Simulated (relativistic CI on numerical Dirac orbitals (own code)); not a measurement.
# Slater and spin-orbit integrals, No⁷⁰⁺

Computed by Dirac-Coulomb-Breit CI, orbitals from a KLI potential per configuration, QED by a radiative potential, unscaled Slater integrals (own radial code, finite nucleus).

Slater integrals F^k, G^k are unscaled and averaged over j, outside the closed core [Ar] 3d10; ζ comes from projecting the Hamiltonian with its Breit term on Σ l·s of the shell.

- 4s²4p²: F^2(4p,4p) = 386290, ζ(4p) = 2.9915e+06 cm⁻¹; <r>(4p) = 0.2572, <r^2>(4p) = 0.07542 (bohr units).
- 4s²4p4d: ζ(4p) = 2.9939e+06, F^2(4p,4d) = 382960, G^1(4p,4d) = 466310, G^3(4p,4d) = 299920, ζ(4d) = 345940 cm⁻¹; <r>(4p) = 0.2572, <r^2>(4p) = 0.07545, <r>(4d) = 0.2561, <r^2>(4d) = 0.07526 (bohr units).
- 4s4p³: F^2(4p,4p) = 386300, G^1(4s,4p) = 503220, ζ(4p) = 2.9898e+06 cm⁻¹; <r>(4s) = 0.2448, <r^2>(4s) = 0.06778, <r>(4p) = 0.2572, <r^2>(4p) = 0.07542 (bohr units).

Averages of the first 10 configurations, taken without configuration mixing, which lowers the lowest level and can move excited configurations by several eV; other configurations of the list can lie among them:

```csv
Configuration,Parity,States,Average energy above the lowest level (eV)
4s²4p²,even,15,740.1
4s²4p4d,odd,60,1254.9
4s4p³,odd,40,1294.3
4s²4d²,even,45,1774.7
4p⁴,even,15,1865.8
4s²4p4f,even,84,1595.4
4s4p²4d,even,300,1801.5
4s²4f²,even,91,2453.0
4s4p²4f,odd,420,2142.2
4p²4d²,even,675,2870.4
```

Run time: the calculation behind this took 0.9 s on one thread (processor not recorded).
